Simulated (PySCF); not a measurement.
C3HF4O3S (doublet state).
Z-matrix (Å and degrees, GFN2-xTB geometry), rows numbered from 1:
```
O 
S   1  1.4136
O   2  1.7172  1  107.17
C   3  1.3387  2  113.59  1  -118.32
C   4  1.4865  3  111.91  2    13.66
F   5  1.3994  4  111.77  3   104.55
C   5  1.5503  4  112.19  3  -137.54
F   7  1.3249  5  113.32  4  -176.77
F   7  1.3406  5  109.17  4    63.32
F   7  1.3343  5  111.35  4   -54.71
O   5  1.3598  4  107.42  3   -15.77
H   4  1.0709  3  119.94  2   177.52
```

The hyperfine couplings belong to this conformer and change with its torsions.

The species is `O=[S@@]1O[CH][C@@](F)(C(F)(F)F)O1` [radical].

Method used: UKS B3LYP, pcH-1 on C F H O S, non-relativistic, mean-field spin-orbit, GIAO (PySCF). Geometry: GFN2-xTB, one conformer, isolated molecule. A GFN2-xTB geometry isn't a minimum of the functional, and hyperfine couplings can be far from their values at a DFT geometry. Stability of the SCF solution: not tested.

Largest spin populations (Mulliken): C4 (+0.87) and O3 (+0.13). No atom but C4 exceeds +0.15. The angles at C4 add up to 357.7°, so it is nearly planar; its axial dipolar tensor and the negative coupling of its proton fit spin in a p orbital normal to that plane.

(1) McConnell's relation a(H) = Q·ρ ties the coupling of a proton on a planar π carbon to the spin population of that carbon. What Q do the computed values give?

Results:

(1) 
| H | C | ρ(C) | a(H) (G) | a/ρ (G) |
| --- | --- | --- | --- | --- |
| H12 | C4 | +0.865 | -21.24 | -24.5 |

One proton gives one ratio, Q = -24.5 G, and no test of linearity. In every row coupling and population have opposite signs.

Couplings in gauss use g_iso = 2.0029.

Run time: the PySCF run behind this (12 atoms in its input) took 2.1 min of wall time on one thread of Arm Neoverse V1, with a peak memory of 1.2 GiB. The host was shared with other jobs, which can slow a run.
